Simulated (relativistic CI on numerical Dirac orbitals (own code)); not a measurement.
Ac68+: computed level list

Calculated at this level of theory: Dirac-Coulomb-Breit CI, KLI orbitals optimised for each configuration, model QED (radiative potential, 1s self-energy scaled to tabulated hydrogen-like ionisation energies), unscaled Slater integrals (own radial code, finite nucleus).

Configurations in the expansion (outside the closed core [Ne]): 3s2 3p6 3d3, 3s2 3p5 3d4, 3s 3p6 3d4, 3s2 3p6 3d2 4s, 3s2 3p6 3d2 4p, 3s2 3p6 3d2 4d, 3s2 3p5 3d3 4s, 3s2 3p6 3d2 4f, 3s2 3p5 3d3 4p, 3s 3p6 3d3 4s, 3s2 3p6 3d 4s 4p, 3p6 3d5, 3p5 3d6, 3p5 3d5 4s, 3s2 3p6 3d 4s2, 3s2 3p6 4s2 4p, 3s2 3p6 4s2 4d, 3p6 3d4 4s, 3p5 3d4 4s2. Double excitations out of closed p, d and f shells are left out; levels of such configurations are missing from the list, as are those of other unlisted configurations, and high levels can miss mixing partners. These lack a partner that the ground configuration has and come out too high: 3s2 3p5 3d3 4p.

The lowest level is 3s2 3p6 3d3 2D_3/2, with 43 % of that term; Hund's rules for 3s2 3p6 3d3 give 4F with J = 3/2, of which the calculation keeps J, while another term leads.

```csv
No.,Configuration,Term,J,E (eV),%,Landé g,Lifetime (s)
1,3s2 3p6 3d3,2D,3/2,0.000,43,0.745,
2,3s2 3p6 3d3,4F,5/2,164.841,79,1.051,1.99e-08
3,3s2 3p6 3d3,4P,3/2,172.680,38,1.142,2.54e-08
4,3s2 3p6 3d3,2H,9/2,176.243,50,1.014,
5,3s2 3p6 3d3,2G,7/2,177.729,51,1.020,3.89e-05
6,3s2 3p6 3d3,4P,1/2,179.782,55,1.762,6.91e-08
7,3s2 3p6 3d3,2D,5/2,212.152,51,1.193,3.10e-07
8,3s2 3p6 3d3,4F,7/2,340.405,72,1.127,1.19e-08
9,3s2 3p6 3d3,4F,9/2,346.356,48,1.119,2.00e-08
10,3s2 3p6 3d3,4P,3/2,354.253,40,1.083,1.08e-08
11,3s2 3p6 3d3,2H,11/2,357.687,100,1.072,5.36e-08
12,3s2 3p6 3d3,2P,1/2,358.081,55,1.541,1.61e-08
13,3s2 3p6 3d3,4P,5/2,358.715,45,1.317,1.91e-08
14,3s2 3p5 3d4,4D°,3/2,368.605,20,1.370,4.36e-11
15,3s2 3p6 3d3,2F,7/2,370.691,75,1.068,4.17e-08
16,3s2 3p6 3d3,2F,5/2,372.050,47,1.069,3.10e-08
17,3s2 3p6 3d3,2D,3/2,399.975,84,0.843,2.50e-08
18,3s2 3p6 3d3,2G,9/2,522.818,47,1.166,1.06e-08
19,3s2 3p5 3d4,4D°,5/2,525.166,29,1.446,3.83e-11
20,3s2 3p5 3d4,4P°,1/2,535.231,27,1.704,1.90e-11
21,3s2 3p5 3d4,2D°,3/2,536.402,25,1.306,5.66e-11
22,3s2 3p5 3d4,4F°,9/2,538.041,27,1.167,4.86e-11
23,3s2 3p5 3d4,2F°,7/2,538.787,26,1.188,3.85e-11
24,3s2 3p6 3d3,2P,3/2,541.569,45,1.160,1.03e-08
25,3s2 3p5 3d4,2H°,11/2,542.120,30,1.126,7.81e-11
26,3s2 3p5 3d4,2F°,7/2,546.815,20,1.111,3.16e-11
27,3s2 3p5 3d4,2D°,5/2,554.280,23,1.050,2.61e-11
28,3s2 3p6 3d3,2D,5/2,554.725,57,1.166,9.26e-09
29,3s2 3p5 3d4,4D°,3/2,560.033,22,1.354,2.75e-11
30,3s2 3p5 3d4,4D°,5/2,563.784,24,1.234,5.55e-11
31,3s2 3p5 3d4,2G°,9/2,564.381,32,1.106,9.39e-11
32,3s2 3p5 3d4,2F°,7/2,569.683,24,1.123,5.83e-11
33,3s2 3p5 3d4,4D°,1/2,591.608,41,0.550,3.93e-13
34,3s2 3p5 3d4,2F°,5/2,597.828,40,0.857,3.31e-13
35,3s2 3p5 3d4,2D°,3/2,607.056,39,0.819,2.89e-13
36,3s2 3p5 3d4,6D°,7/2,695.130,30,1.368,1.98e-11
37,3s2 3p5 3d4,6D°,9/2,695.918,28,1.239,5.06e-11
38,3s2 3p5 3d4,4G°,11/2,703.062,32,1.187,5.07e-11
39,3s2 3p5 3d4,4P°,1/2,703.139,31,1.546,4.58e-11
40,3s2 3p5 3d4,4F°,3/2,703.671,23,1.355,1.36e-11
41,3s2 3p5 3d4,6P°,5/2,707.165,23,1.340,3.77e-11
42,3s2 3p5 3d4,4I°,13/2,708.111,46,1.137,5.18e-11
43,3s2 3p5 3d4,2K°,15/2,711.061,55,1.108,2.54e-04
44,3s2 3p5 3d4,4F°,7/2,711.857,22,1.065,1.24e-11
45,3s2 3p5 3d4,4G°,11/2,712.161,31,1.132,8.92e-11
```

Energies count from the lowest computed level; ° marks odd parity; lifetimes are radiative, by E1, M1, E2, M2, E3 decay to levels of this space only; some are left blank where a channel outside the calculation adds to the decay or the decay crosses a small, uncertain gap.

The mean weight of the leading LS term, summed over parents, in these 45 levels is 41 %, and that of the leading jj configuration (from the same eigenvectors) 99 %, so jj coupling describes them better and the LS labels are nominal.

At this charge energies of transitions that change n are usually good to better than 1 %, and those within a shell (Δn = 0) to a few per cent.

LS names give the leading component of a level, which can be under half, so a name can repeat, a term be missing and a line seem to break the LS rules.

Timing: the run behind this took 2.1 s on one thread of Arm Neoverse N1. The host was shared, so the time is rough.
